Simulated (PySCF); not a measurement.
**TDDFT excited states: C6H11N**

Species: C6H11N.
Structure used (GFN2-xTB), in Å, numbered top down from 1:
```
atom  x, y, z in Å
C1     2.608    0.056   -0.508
C2     1.256    0.625   -0.794
C3     0.109    0.184   -0.305
C4    -1.249    0.772   -0.586
C5    -2.105    0.195    0.541
N6    -1.532   -1.127    0.717
C7    -0.088   -0.966    0.651
H8     2.547   -0.801    0.156
H9     3.241    0.813   -0.045
H10    3.090   -0.251   -1.436
H11    1.247    1.477   -1.462
H12   -1.242    1.861   -0.601
H13   -1.613    0.412   -1.551
H14   -2.013    0.830    1.441
H15   -3.161    0.112    0.281
H16   -1.836   -1.577    1.574
H17    0.365   -1.894    0.289
H18    0.368   -0.718    1.626
```

Computed with TDDFT CAM-B3LYP/def2-SVPD, vertical, gas phase, core orbitals frozen in the response in PySCF.

```tsv
state	E (eV)	E (kJ/mol)	λ (nm)	f	main configurations (H = HOMO, L = LUMO)
S1	5.92	571	209.4	0.0028	H→L (66%), H-1→L (8%)
S2	6.34	612	195.6	0.041	H→L+1 (87%)
S3	6.48	625	191.3	0.0042	H-1→L (43%), H→L+2 (25%), H→L (17%)
S4	6.90	666	179.7	0.316	H-1→L+1 (86%)
S5	7.06	681	175.7	0.0022	H→L+3 (56%), H→L+2 (15%)
S6	7.18	693	172.6	0.0066	H-1→L (39%), H→L+2 (28%), H→L+3 (10%)
S7	7.24	699	171.2	0.037	H-1→L+2 (25%), H→L+5 (24%), H-1→L+3 (20%)
S8	7.33	708	169.1	0.0078	H→L+4 (33%), H-1→L+2 (29%), H-1→L+3 (25%)
```

Triplets (Tamm–Dancoff): T1 4.19 eV, H-1→L+1 (40%), H→L+1 (36%); T2 5.68 eV, H→L (57%), H-1→L (11%), H→L+2 (10%); T3 6.30 eV, H→L+1 (48%), H-1→L+1 (16%), H-1→L (13%).

The lowest singlet lies at 5.92 eV (209 nm, ultraviolet) and is very weak; its leading configuration is HOMO→LUMO (66%). The most intense listed level is S4 at 6.90 eV (180 nm, f = 0.316), 0.98 eV above S1. Löwdin shares by element: HOMO nitrogen 36%, carbon 33% or more (atoms not listed hold the other 30%); LUMO carbon 23% or more, hydrogen 19% or more (atoms not listed hold the other 57%). The oscillator strengths of these states sum to 0.418; summed over the whole spectrum of an exact calculation they would give the number of electrons, 54 (Thomas–Reiche–Kuhn). Orbital energies (eV): HOMO-3 -11.28, HOMO-2 -10.44, HOMO-1 -8.14, HOMO -7.67, LUMO 1.37, LUMO+1 1.63, LUMO+2 1.85. The listed states span 1.41 eV. Only the lowest 8 singlets were computed, as vertical energies without vibronic structure.

One conformer stands for the species.

Cost: the TDDFT CAM-B3LYP/def2-SVPD run behind this (18 atoms in its input) took 50 s (wall time) on one thread of Arm Neoverse V1, with a peak memory of 1 GiB. The host was shared with other jobs.
